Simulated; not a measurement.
Isolated molecules relaxed with PBE0-D4/def2-TZVP; ΔE leaves out vibrations. CCSD(T)/CBS is the MP2 limit (def2-TZVPP, def2-QZVPP) plus CCSD(T) − MP2 in def2-TZVPP, frozen cores. This one scheme is used for every species. DFT in def2-TZVPP. B3LYP here is the variant with VWN-RPA as its local correlation; programs differ in this. Scalar relativity is left out up to krypton.

`[ZnH][C]1=C[SiH2]1` + CH₃OH → `C[O][ZnH]` + `C1=C[SiH2]1`  (ligand exchange at a Zn–C bond)

```csv
level,ΔE (eV)
B3LYP-D4,-0.26
ωB97X-V,-0.27
ωB97M-V,-0.23
MP2/def2-TZVPP,-0.18
```

(1) What does CCSD(T)/CBS give? (An estimate is asked.)

Largest T1 diagnostic among the species: 0.017.

## Answers

(1) Computed: -0.24 eV. The listed levels differ from it by -0.02, -0.03, 0.01, 0.06 eV.

In def2-TZVPP, CCSD(T) changes the Hartree–Fock value by +0.12 eV (the triples alone add +0.03 eV) and MP2 changes it by +0.14 eV.

CCSD(T)/CBS has its own doubt, a few kJ/mol, so smaller differences from it don't rank the levels.

Wall time of a run on species here: CCSD(T)/def2-QZVPP single point, 87 s. It ran on 2 threads (processor not recorded). Development build of the program.
